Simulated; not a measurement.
Reaction (substitution at a C–O bond): `CCOC(F)(F)F` + `OBF` → `FBOC(F)(F)F` + `CCO`

Calculated with an electronic-structure code (gas phase, PBE0-D4/def2-TZVP geometries, no zero-point term in ΔE). CCSD(T)/CBS is the MP2 limit (def2-TZVPP, def2-QZVPP) plus CCSD(T) − MP2 in def2-TZVPP, frozen cores. This one scheme is used for every species. DFT in def2-TZVPP. HSE06 is defined as in plane-wave codes. One conformer a species, not always the lowest.

Problem. Is it downhill or uphill in electronic energy at CCSD(T)/CBS, and by how much? (Estimate.)

Solution. Computed: Uphill: ΔE = +0.40 eV.

Problem. What do these levels give: BLYP-D4, r2SCAN-D4, PBE0-D4, r2SCAN0-D4, HSE06-D4, revPBE, PBE0, LC-ωPBE, HF/def2-SVP, HF/def2-TZVPP, SCS-MP2/def2-QZVPP, CCSD/CBS(def2)? (Estimate.)

Solution. The program gave: BLYP-D4 0.41, r2SCAN-D4 0.41, PBE0-D4 0.39, r2SCAN0-D4 0.40, HSE06-D4 0.39, revPBE 0.38, PBE0 0.39, LC-ωPBE 0.40, HF/def2-SVP 0.42, HF/def2-TZVPP 0.36, SCS-MP2/def2-QZVPP 0.40, CCSD/CBS(def2) 0.39 eV.

Largest T1 diagnostic among the species: 0.013.

Leaving LDA and LC-ωPBE aside and taking each functional with its dispersion term where it has one, the values, not all of them listed here, spread over 0.03 eV, from revPBE-D4 to CAM-B3LYP-D4. LDA lies +0.04 eV from PBE without D4. At CCSD(T), def2-SVP lies +0.05 eV from the extrapolated value and def2-TZVPP −0.00 eV.

Wall times of runs on species here (5 to 12 atoms): BLYP-D4/def2-TZVPP single point (4 runs), 1.2 to 4.5 s each on 2 to 4 threads, plus one NVIDIA H100 GPU for one of the runs; CCSD(T)/def2-QZVPP single point, 80 s on 2 threads. The processor was Intel Xeon Platinum 8488C (where recorded). Some hosts and some GPUs were shared, so the times are rough. The program was a development build.
